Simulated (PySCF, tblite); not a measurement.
Isomers of C6H13FOSi, one GFN2-xTB conformer each. Single-point energies are computed at PBE0/pcSseg-1 (PySCF, gas phase, no added dispersion term), electronic only.

```csv
SMILES,GFN2-xTB relative energy (kJ/mol)
COC/C(=C\CF)[SiH2]C,213.8
CC(C)[Si@@H](C=O)[C@@H](C)F,241.3
C[Si]1(C)C[C@@H](CF)CO1,0.0
```

Conformers: `[CH3:1][O:2][CH2:3]/[C:4](=[CH:5]\[CH2:6][F:7])[SiH2:8][CH3:9]` with C1–O2–C3–C4 178°, O2–C3–C4–C5 176°, C4–C5–C6–F7 176°, C3–C4–Si8–C9 -68°; `[CH3:1][CH:2]([CH3:3])[Si@@H:4]([CH:5]=[O:6])[C@@H:7]([CH3:8])[F:9]` with C1–C2–Si4–C5 180°, C2–Si4–C5–O6 103°, C2–Si4–C7–C8 -52°; `[CH3:1][Si:2]1([CH3:3])[CH2:4][C@@H:5]([CH2:6][F:7])[CH2:8][O:9]1` with C4–C5–C6–F7 60°, C1–Si2–C4–C5 -98°, Si2–C4–C5–C6 -156°, C4–C5–C8–O9 40°, C5–C8–O9–Si2 -28°.

Q: What does PBE0/pcSseg-1 give for the same structures?

A: 
| SMILES | PBE0/pcSseg-1 E (Eh) | PBE0/pcSseg-1 (kJ/mol) | GFN2-xTB (kJ/mol) | point group |
| --- | --- | --- | --- | --- |
| C[Si]1(C)C[C@@H](CF)CO1 | -700.44721 | 0.0 | 0.0 | C1 |
| CC(C)[Si@@H](C=O)[C@@H](C)F | -700.36234 | 222.8 | 241.3 | C1 |
| COC/C(=C\CF)[SiH2]C | -700.34045 | 280.3 | 213.8 | C1 |

Both levels put the same isomer lowest; measured from each level's own lowest isomer, the values differ by up to 66.5 kJ/mol (COC/C(=C\CF)[SiH2]C: 213.8 against 280.3). As drawn, the lowest has an Si–O bond, which the highest lacks; the highest has a C=C bond outside aromatic rings, which the lowest lacks.

Q: Which frontier levels, dipoles and rotational constants go with these structures?

A: 
```
                     SMILES  HOMO (eV, PBE0/pcSseg-1)  LUMO (eV)  dipole (D)       A, B, C (MHz)
    C[Si]1(C)C[C@@H](CF)CO1                     -7.56       1.21        1.88  2490, 804.4, 771.0
CC(C)[Si@@H](C=O)[C@@H](C)F                     -6.95      -1.58        1.89   1328, 1185, 745.3
        COC/C(=C\CF)[SiH2]C                     -7.26      -0.24        3.18  1675, 734.7, 551.6
```

Q: What happens when harmonic zero-point energies from GFN2-xTB frequencies are added?

A: 
```json
{"SMILES": "C[Si]1(C)C[C@@H](CF)CO1", "ZPE (kJ/mol)": "476.2", "electronic (kJ/mol)": "0.0", "with ZPE (kJ/mol)": "0.0"}
{"SMILES": "CC(C)[Si@@H](C=O)[C@@H](C)F", "ZPE (kJ/mol)": "462.2", "electronic (kJ/mol)": "222.8", "with ZPE (kJ/mol)": "208.8"}
{"SMILES": "COC/C(=C\\CF)[SiH2]C", "ZPE (kJ/mol)": "453.2", "electronic (kJ/mol)": "280.3", "with ZPE (kJ/mol)": "257.2"}
```

The zero-point energies span 23.0 kJ/mol. The order is unchanged.

Wall times with 22 atoms in the input: PBE0/pcSseg-1 NMR shielding in PySCF (3 runs), 76 s to 1.9 min each. They ran on one thread of Arm Neoverse N1. The hosts were shared with other jobs, which can slow a run.
